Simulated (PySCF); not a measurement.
Isomers C7H13NSi:

A. SMILES C#C[C@](C)(N[SiH3])C(=C)C
B. `InChI=1S/C7H13NSi/c1-4-6(5-8)7(2,3)9/h4H,1-3,9H3/b6-4+`
C. `C=C([SiH3])/C=N\C1CCC1`

Spectrum 1. ¹H NMR (500 MHz, computed): δ 6.29 (q, 1H), 3.91 (s, 3H), 2.29 (d, 3H), 1.34 (s, 6H). ¹³C{¹H} NMR (computed): δ 147.4 (CH), 130.1 (C), 122.6 (C), 29.6 (C), 26.6 (CH3), 22.0 (CH3).

Spectrum 2. ¹H NMR (500 MHz, computed): δ 8.09 (s, 1H), 6.10 (br s, 1H), 5.78 (br s, 1H), 4.36 (m, 1H), 4.17 (s, 3H), 2.49 (m, 2H), 2.15 (m, 2H), 2.04 (m, 1H), 1.95 (m, 1H). ¹³C{¹H} NMR (computed): δ 164.8 (CH), 148.4 (C), 140.1 (CH2), 55.7 (CH), 32.2 (CH2), 15.7 (CH2).

Spectrum 3. ¹H NMR (500 MHz, computed): δ 6.24 (br s, 1H), 5.47 (br s, 1H), 4.35 (s, 3H), 2.09 (s, 1H), 2.01 (s, 3H), 1.58 (s, 3H), 0.45 (br s, 1H). ¹³C{¹H} NMR (computed): δ 152.8 (C), 124.4 (CH2), 93.2 (C), 80.4 (CH), 55.4 (C), 34.1 (CH3), 19.0 (CH3).

Level of theory: σ from GIAO-PBE0/pcSseg-1, geometry: GFN2-xTB, in PySCF 2.14.0 with density-fitted response routines (one conformer, one averaged value for each set of equivalent atoms, non-relativistic, in vacuum).

Referencing at the same level of theory: TMS for ¹H (σref 31.72) and ¹³C (σref 186.93). Where no couplings were computed, multiplicities follow the n + 1 count of equivalent neighbours, and m marks all less simple cases (inequivalent or close neighbours, rings, F or P nearby). Shifts are as computed. Against solution values, carbons near 30 ppm lie about +3 ppm off and those near 130 ppm about +5 ppm. Of 1211 compounds with measured shifts, 218 miss one by over three times the rms of a fit or turn the order of signals round; such compounds aren't used in these exercises. OH and NH positions are gas-phase values without hydrogen bonding to other molecules.

Match each spectrum to its structure.

Answers

1–B, 2–C, 3–A.

- Spectrum 1 (B): 6 ¹³C signals; δC 147.4 is an alkene CH; δC 130.1 is a fully substituted alkene carbon.
- Spectrum 2 (C): 6 ¹³C signals; δC 148.4 is a fully substituted alkene carbon; δC 140.1 is a terminal =CH2 carbon.
- Spectrum 3 (A): 7 ¹³C signals; δC 152.8 is a fully substituted alkene carbon; δC 124.4 is a terminal =CH2 carbon.

Run times: 3 timed runs behind this (PBE0/pcSseg-1 NMR shielding; inputs of 22 atoms) took 1.9 to 2.6 min of wall time each, on one thread of Intel Xeon at 2.5 GHz. The hosts were shared with other jobs, which can slow a run.
